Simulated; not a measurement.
`CO[CH2][AlH2]` + `F[SiH2]N([SiH3])[SiH3]` → `[AlH2][N]([SiH3])[SiH3]` + `COC[SiH2]F`  (redistribution)

Calculated with an electronic-structure code (gas phase, PBE0-D4/def2-TZVP geometries, no zero-point term in ΔE). CBS: MP2 limit from def2 TZ/QZ plus the TZ coupled-cluster correction, frozen cores. One conformer a species, not always the lowest.

```json
{"species": "`CO[CH2][AlH2]`", "CCSD(T)/def2-TZVPP energy (Eh)": "-397.35482"}
{"species": "`F[SiH2]N([SiH3])[SiH3]`", "CCSD(T)/def2-TZVPP energy (Eh)": "-1026.51917"}
{"species": "`[AlH2][N]([SiH3])[SiH3]`", "CCSD(T)/def2-TZVPP energy (Eh)": "-879.64477"}
{"species": "`COC[SiH2]F`", "CCSD(T)/def2-TZVPP energy (Eh)": "-544.24033"}
```

Problem. Work out ΔE.

Solution. ΔE = (-879.64477) + (-544.24033) − (-397.35482) − (-1026.51917) = -0.01111 Eh = -29.2 kJ/mol. CCSD(T)/CBS gives -27.8 kJ/mol.

Largest T1 diagnostic among the species: 0.012.

In def2-TZVPP, CCSD(T) changes the Hartree–Fock value by −6.9 kJ/mol (the triples alone add −1.4 kJ/mol) and MP2 changes it by −6.2 kJ/mol.

Wall times of runs on species here (11 to 13 atoms): PBE0-D4/def2-TZVPP single point (4 runs), 1.9 to 4.5 s each; CCSD(T)/def2-TZVPP single point (4 runs), 30 s to 13 min each. They ran on 2 to 4 threads of various Arm Neoverse and Intel Xeon processors. The hosts were shared, and the program was a development build.
